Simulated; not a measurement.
`[F][Hf]([F])([Cl])[c]1ccccc1` and `Oc1ccccc1` differ in one atom or group.

PBE0-D4/def2-TZVP geometries, multiplicity 1. Each molecule was computed in one conformer, which needn't be the lowest.

Elements past krypton have def2 core potentials.

| property | `[F][Hf]([F])([Cl])[c]1ccccc1` |
| --- | --- |
| HOMO energy (ωB97M-V/def2-TZVPP) / eV | -9.74 |
| HOMO–LUMO gap (PBE0/def2-TZVPP) / eV | 6.03 |
| HOMO–LUMO gap (PBE/def2-TZVPP) / eV | 4.23 |
| size of the dipole moment (PBE/def2-TZVPP) / D | 2.05 |
| LUMO energy (B3LYP/def2-TZVPP) / eV | -1.84 |
| HOMO–LUMO gap (ωB97M-V/def2-TZVPP) / eV | 10.11 |

Question: Give the same properties after the change, and the shifts. (An estimate is asked.)

Answer: Computed: 
```tsv
property	`Oc1ccccc1`	shift
HOMO energy (ωB97M-V/def2-TZVPP) / eV	-8.61	1.13
HOMO–LUMO gap (PBE0/def2-TZVPP) / eV	6.28	0.25
HOMO–LUMO gap (PBE/def2-TZVPP) / eV	4.34	0.11
size of the dipole moment (PBE/def2-TZVPP) / D	1.28	-0.77
LUMO energy (B3LYP/def2-TZVPP) / eV	-0.45	1.39
HOMO–LUMO gap (ωB97M-V/def2-TZVPP) / eV	10.36	0.25
```

With PBE0 the HOMO rises by 1.15 eV and the LUMO rises by 1.40 eV, so the gap widens by about 0.25 eV. PBE moves the HOMO by 1.21 eV and ωB97M-V by 1.13 eV. Dipoles are sizes alone; their direction can turn.

B3LYP here is the variant with VWN-RPA as its local correlation; programs differ in this.

Positive LUMOs are unbound, so they and the gaps depend on the basis.

Wall times of runs on species here (13 to 15 atoms): PBE0-D4/def2-TZVPP single point (2 runs), 4.8 to 6 s each; B97M-V/def2-TZVPP single point (2 runs), 9 to 13 s each; PBE0-D4/def2-TZVP relaxation (2 runs), 27 to 68 s each; PBE0-D4/def2-TZVP vibrational analysis (2 runs), 74 s to 4.2 min each. They ran on one NVIDIA H100 GPU, with 2 to 4 threads of AMD EPYC 7R13 (where recorded). Some hosts and some GPUs were shared with other jobs. The program was a development build.
